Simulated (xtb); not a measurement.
C4H11BO2, SMILES COBOC(C)C. All values are semi-empirical tight-binding results from xtb (GFN2-xTB unless named), good for trends rather than for accurate numbers. The structure is a stationary point at GFN2-xTB. The values are those of a single conformer.

Problem. Estimate the properties. (The exact figures need the calculation; the answer reports its results.)

Solution. 
- orbital gap: 7.16 eV
- dipole moment: 1.41 D
- zero-point energy: 94.7 kcal/mol
- G − E(el) at 298.15 K (modified RRHO): 73.3 kcal/mol
- static polarisability (D4 model): 73.3 bohr³
- solvation energy, GFN2-xTB/ALPB(water): -2.6 kcal/mol
- solvation energy, GFN2-xTB/ALPB(toluene): -6.3 kcal/mol

Computed IR lines (harmonic; lines under 4 % of the strongest left out, lines within 3 cm⁻¹ merged):
ν (cm⁻¹): 794 (m), 977 (w), 1134 (w), 1158 (w), 1212 (m), 1299 (vs), 1319 (m), 2548 (m), 2882 (w), 2946 (w), 2962 (w), 3045 (w), 3048 (w) (against the strongest line: vs over 80 %, s over 45 %, m over 15 %, w over 4 %, vw less)
